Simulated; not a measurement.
CH4SSi, SMILES `[SiH3][C]S` (excited triplet) (charge 0, multiplicity 3). This triplet is an excited state, 0.50 eV above the relaxed singlet at the level frozen-core CCSD(T)/cc-pVTZ.

Z-matrix (Å, degrees):
```
C
S 1 1.6708
H 2 1.3538 1 99.53
Si 1 1.8212 2 144.63 3 103.41
H 4 1.4841 1 109.16 2 168.49
H 4 1.4897 5 109.12 1 120.78
H 4 1.4905 5 108.78 6 118.49
```
Charge 0, spin multiplicity 3.

**Question.** Give the natural occupations of the active orbitals, the CASSCF energy and the corrected energy for frozen-core SC-NEVPT2@CASSCF(6e,6o)/cc-pVTZ // PBE0-D3(BJ)/def2-TZVP.

**Answer.** 
```yaml
natural_occupations: 1.98, 1.97, 1.00, 1.00, 0.03, 0.01
CASSCF energy: -726.6410 Ha
corrected_energy: -727.0266 Ha
```
